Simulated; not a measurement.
The gradient vanishes at this geometry of Sb2F2 (point group C2v).

```xyz
4

Sb     0.1030    -1.2727    -1.0174
Sb    -1.2561    -0.2296     1.0174
F      1.4109     0.1109    -1.2491
F     -0.2578     1.3915     1.2493
```
Charge 0, spin multiplicity 1.

Problem. A frequency calculation with PBE0-D3(BJ)/def2-TZVP with def2 ECPs, restricted follows. What does it show?

Solution. Minimum. Modes (cm⁻¹): 93, 107, 163, 224, 602, 623. The finite-difference Hessian keeps the D3 coordination weights fixed. Another start of this set ends 3.25 kcal/mol lower at this level (a trans-bent chain F–Sb–Sb–F; that end against this one: another conformation, F–Sb–Sb–F torsions 180° against 0°; C2h). Spin–orbit coupling is left out, which matters for heavy atoms. The multiplicity was held at 1; other spin states were not compared, and one may lie lower.
